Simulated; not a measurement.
Program: an electronic-structure code.

Input:

```yaml
crystal:
  periodic: [false, false, false]
  atoms:
    - { symbol: C, position_ang: [2.12459, -1.131432, -1.597094] }
    - { symbol: C, position_ang: [1.428517, -0.518141, -0.627957] }
    - { symbol: "N", position_ang: [0.735677, 0.048481, 0.255576] }
    - { symbol: Si, position_ang: [-1.182555, 0.264869, 0.218966] }
    - { symbol: H, position_ang: [1.261533, 0.425221, 1.065669] }
    - { symbol: H, position_ang: [-1.524707, -0.394269, -1.062862] }
    - { symbol: H, position_ang: [-1.556382, -0.441321, 1.472364] }
    - { symbol: H, position_ang: [-1.286684, 1.746592, 0.275328] }
total_charge: 1
basis:
  gaussian: { orbitals: cc-pVDZ }
hamiltonian:
  xc: pbe0
neb:
  order_check: false
  images: 6
  f_tol: 0.03
  max_iterations: 8
  initial_path: idpp
  climbing: false
  final_atoms:
    - { symbol: C, position_ang: [2.55983268, 0.2911811, -1.30603447] }
    - { symbol: C, position_ang: [1.54124319, -0.15240515, -0.55383494] }
    - { symbol: "N", position_ang: [0.55953732, -0.52656282, 0.13774943] }
    - { symbol: Si, position_ang: [-1.15355405, 0.35724048, 0.23743188] }
    - { symbol: H, position_ang: [0.70607448, -1.38730806, 0.6967075] }
    - { symbol: H, position_ang: [-2.04941379, -0.73939054, -0.21546131] }
    - { symbol: H, position_ang: [-1.2150626, 0.66123666, 1.69146165] }
    - { symbol: H, position_ang: [-0.94866824, 1.49600833, -0.68802974] }
  optimiser: cg
```

Launched with:

```bash
$ dft run input.yaml --threads 1 --pin off --max-ram 2048MiB --backend cpu --events-out ev --progress --plain --runs-dir out
```

Task: Does this input run?

Result: The input was rejected before any iteration.

```
Error: YAML parse error: error: line 33 column 14: unknown variant `cg`, expected one of quadratic_models, fire, lbfgs
  --> <input>:33:14
   |
31 |     - { symbol: H, position_ang: [-1.2150626, 0.66123666, 1.69146165] }
32 |     - { symbol: H, position_ang: [-0.94866824, 1.49600833, -0.68802974] }
33 |   optimiser: cg
   |              ^ unknown variant `cg`, expected one of quadratic_models, fire, lbfgs
```

The PBE0/cc-pVDZ path search behind this (8 atoms in its input) lasted 0.02 s of wall time on one thread of Arm Neoverse V2. The host was shared, and the program was a development build.
